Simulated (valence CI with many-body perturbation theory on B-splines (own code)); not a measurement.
**E1 transitions of Lv84+**

Method: relativistic CI+MBPT: four valence electrons over a frozen Dirac-Fock core [Ar] 3d10, a basis of 11 s, 11 p, 10 d, 8 f, 5 g, 2 h functions for each j, with the one-electron correlation potential Σ1, the two-electron term Σ2, the three-electron term Σ3, Breit, model QED; selected CI, second order for the rest, scaled by the run's own slope (own B-spline code, finite nucleus).

The last digits are not significant, and no measured levels were compared; by estimate large intervals hold to a few tenths of a per cent, small ones and those within an open d or f shell to about a per cent. Among the levels kept, up to 450 cm⁻¹ of a level comes from second order outside the variational space, and about a tenth of that is noise between levels of different J, which matters for small intervals. The list stops below the first excitations out of the core. The start configuration was taken from a lighter ion of the sequence.

Lines 1 to 50 of 600 in falling wavelength, among levels below 3405.2 eV, chosen from the strongest by gf and those to the six lowest levels. Wavelengths and rates use the calculated energies. Electric multipoles are in the length gauge with retardation, E1 and E2 with the static RPA response of the core. Weak lines are less certain than strong ones. Lines between different terms over intervals too small for the method are left out, as are lines whose strength nearly cancels. The highest levels of a list are the least certain.

Levels are named by their leading jj configuration (3d3/2^4 stands for four electrons in 3d with j = 3/2), which in mixed levels can hold well under half, so a name can repeat and another be missing. Letters in brackets count levels of one name in rising energy.

```
λ vac (Å)                           Upper                           Lower   A (s⁻¹)  S (a.u.) with core polarisation  S without
    76.02      (4s 4p1/2 4d3/2^2) J=2 [a]              (4s^2 4d3/2^2) J=2  5.60e+09                         6.07e-03   6.38e-03
    73.35  (4s 4p1/2 4p3/2 4d3/2) J=1 [a]          (4s^2 4p3/2 4d3/2) J=0  3.44e+09                         2.01e-03   2.12e-03
    73.00  (4s 4p1/2 4p3/2 4d3/2) J=2 [a]          (4s^2 4p3/2 4d3/2) J=1  4.35e+09                         4.18e-03   4.39e-03
    72.12      (4s 4p1/2 4d3/2 4d5/2) J=3          (4s^2 4p3/2 4f5/2) J=2  3.46e+09                         4.49e-03   4.72e-03
    69.04  (4s 4p1/2 4p3/2 4d3/2) J=3 [a]          (4s^2 4p3/2 4d3/2) J=2  1.44e+10                         1.64e-02   1.72e-02
    68.81      (4s 4p1/2 4d3/2 4d5/2) J=3          (4s^2 4p3/2 4f5/2) J=4  1.72e+09                         1.93e-03   2.03e-03
    68.24          (4s 4p1/2 4d3/2^2) J=3              (4s^2 4d3/2^2) J=2  3.17e+10                         3.48e-02   3.66e-02
    66.98      (4s 4p1/2 4d3/2 4d5/2) J=4          (4s^2 4p3/2 4f5/2) J=3  1.07e+10                         1.43e-02   1.51e-02
    66.96          (4s 4p1/2^2 4d3/2) J=1          (4s^2 4p1/2 4d3/2) J=1  6.60e+09                         2.93e-03   3.08e-03
    66.52       (4p1/2^2 4p3/2 4d3/2) J=2  (4s 4p1/2 4p3/2 4d3/2) J=1 [d]  1.01e+10                         7.36e-03   7.74e-03
    66.33      (4s 4p1/2 4d3/2 4d5/2) J=2          (4s^2 4p3/2 4f5/2) J=3  4.73e+09                         3.41e-03   3.58e-03
    65.65  (4s 4p1/2 4p3/2 4d5/2) J=3 [a]          (4s^2 4p3/2 4d5/2) J=3  3.33e+09                         3.25e-03   3.42e-03
    65.56  (4s 4p1/2 4p3/2 4d5/2) J=4 [a]          (4s^2 4p3/2 4d5/2) J=4  9.85e+09                         1.23e-02   1.30e-02
    64.34      (4s 4p1/2 4d3/2^2) J=1 [a]              (4s^2 4d3/2^2) J=0  2.23e+10                         8.81e-03   9.24e-03
    64.18       (4p1/2^2 4p3/2 4d3/2) J=0  (4s 4p1/2 4p3/2 4d3/2) J=1 [d]  1.62e+10                         2.11e-03   2.22e-03
    64.17       (4p1/2^2 4p3/2 4d3/2) J=1  (4s 4p1/2 4p3/2 4d3/2) J=0 [b]  8.58e+09                         3.36e-03   3.53e-03
    64.14          (4s 4p1/2^2 4d3/2) J=2          (4s^2 4p1/2 4d3/2) J=1  3.43e+10                         2.23e-02   2.34e-02
    64.08      (4s 4p1/2 4p3/2 4d3/2) J=4          (4s^2 4p3/2 4d3/2) J=3  3.83e+10                         4.47e-02   4.70e-02
    63.81      (4s 4p1/2 4p3/2^2) J=2 [a]              (4s^2 4p3/2^2) J=2  7.39e+09                         4.74e-03   4.98e-03
    63.62      (4s 4p1/2 4d3/2^2) J=1 [b]              (4s^2 4d3/2^2) J=0  1.76e+10                         6.72e-03   7.06e-03
    63.12  (4s 4p1/2 4p3/2 4d5/2) J=2 [b]          (4s^2 4p3/2 4d5/2) J=1  3.14e+09                         1.95e-03   2.05e-03
    63.08  (4s 4p1/2 4p3/2 4d5/2) J=3 [b]          (4s^2 4p3/2 4d5/2) J=3  4.28e+09                         3.71e-03   3.90e-03
    62.79       (4p1/2^2 4p3/2 4d3/2) J=3  (4s 4p1/2 4p3/2 4d3/2) J=2 [d]  2.49e+10                         2.13e-02   2.24e-02
    62.59  (4s 4p1/2 4p3/2 4d5/2) J=2 [a]          (4s^2 4p3/2 4d5/2) J=2  4.13e+09                         2.50e-03   2.63e-03
    61.60  (4s 4p1/2 4p3/2 4d5/2) J=4 [b]          (4s^2 4p3/2 4d5/2) J=3  1.33e+10                         1.39e-02   1.46e-02
    60.56  (4s 4p1/2 4p3/2 4d3/2) J=2 [b]          (4s^2 4p3/2 4d3/2) J=1  1.26e+10                         6.92e-03   7.25e-03
    59.49  (4s 4p1/2 4p3/2 4d5/2) J=3 [a]          (4s^2 4p3/2 4d5/2) J=2  1.38e+10                         1.00e-02   1.05e-02
    59.43      (4s 4p1/2 4p3/2 4d5/2) J=5          (4s^2 4p3/2 4d5/2) J=4  5.02e+10                         5.72e-02   6.01e-02
    59.34  (4s 4p1/2 4p3/2 4d3/2) J=2 [b]          (4s^2 4p3/2 4d3/2) J=2  3.91e+10                         2.02e-02   2.12e-02
    59.30          (4s 4p1/2^2 4f5/2) J=2          (4s^2 4p1/2 4f5/2) J=2  2.10e+10                         1.08e-02   1.14e-02
    58.87       (4p1/2^2 4p3/2 4d5/2) J=4  (4s 4p1/2 4p3/2 4d5/2) J=4 [c]  1.35e+10                         1.23e-02   1.29e-02
    58.84      (4s 4p1/2 4d3/2^2) J=1 [a]              (4s^2 4d3/2^2) J=2  2.96e+10                         8.94e-03   9.38e-03
    58.57       (4p1/2^2 4p3/2 4d3/2) J=2  (4s 4p1/2 4p3/2 4d3/2) J=2 [c]  1.31e+10                         6.50e-03   6.83e-03
    58.51  (4s 4p1/2 4p3/2 4d3/2) J=1 [b]          (4s^2 4p3/2 4d3/2) J=0  3.82e+10                         1.13e-02   1.19e-02
    58.36          (4s 4p1/2 4p3/2^2) J=3              (4s^2 4p3/2^2) J=2  5.17e+10                         3.55e-02   3.73e-02
    58.34  (4s 4p1/2 4p3/2 4d5/2) J=4 [c]          (4s^2 4p3/2 4d5/2) J=3  3.97e+10                         3.50e-02   3.67e-02
    58.33          (4s 4p1/2^2 4p3/2) J=2          (4s^2 4p1/2 4p3/2) J=2  4.57e+10                         2.24e-02   2.35e-02
    58.28          (4s 4p1/2^2 4f5/2) J=3          (4s^2 4p1/2 4f5/2) J=2  6.47e+10                         4.43e-02   4.64e-02
    58.24      (4s 4p1/2 4d3/2^2) J=1 [b]              (4s^2 4d3/2^2) J=2  2.37e+10                         6.94e-03   7.29e-03
    58.08  (4s 4p1/2 4p3/2 4d3/2) J=3 [b]          (4s^2 4p3/2 4d3/2) J=2  2.75e+10                         1.86e-02   1.95e-02
    57.82          (4s 4p1/2^2 4d5/2) J=3          (4s^2 4p1/2 4d5/2) J=3  4.50e+10                         3.01e-02   3.15e-02
    57.75       (4p1/2^2 4p3/2 4d5/2) J=4  (4s 4p1/2 4p3/2 4d5/2) J=3 [c]  3.77e+10                         3.23e-02   3.39e-02
    57.68       (4p1/2^2 4p3/2 4d3/2) J=2  (4s 4p1/2 4p3/2 4d3/2) J=1 [b]  1.26e+10                         5.97e-03   6.27e-03
    57.67  (4s 4p1/2 4p3/2 4d3/2) J=2 [c]          (4s^2 4p3/2 4d3/2) J=1  2.96e+10                         1.40e-02   1.47e-02
    57.57           (4p1/2^2 4p3/2^2) J=2      (4s 4p1/2 4p3/2^2) J=1 [b]  1.52e+10                         7.17e-03   7.53e-03
    57.42  (4s 4p1/2 4p3/2 4d3/2) J=1 [b]          (4s^2 4p3/2 4d3/2) J=2  1.75e+10                         4.91e-03   5.15e-03
    57.40  (4s 4p1/2 4p3/2 4d3/2) J=1 [c]          (4s^2 4p3/2 4d3/2) J=1  6.09e+10                         1.71e-02   1.79e-02
    57.36  (4s 4p1/2 4p3/2 4d5/2) J=3 [b]          (4s^2 4p3/2 4d5/2) J=2  4.26e+10                         2.78e-02   2.91e-02
    57.31       (4p1/2^2 4p3/2 4d5/2) J=3  (4s 4p1/2 4p3/2 4d5/2) J=2 [d]  4.16e+10                         2.71e-02   2.84e-02
    57.25  (4s 4p1/2 4p3/2 4d3/2) J=2 [c]          (4s^2 4p3/2 4d3/2) J=3  9.74e+09                         4.51e-03   4.73e-03
```

Timing: the run behind this took 2.3 min (wall time) on one thread of AMD EPYC 7R43 (Zen 3). The host was shared with other jobs, which can slow a run.
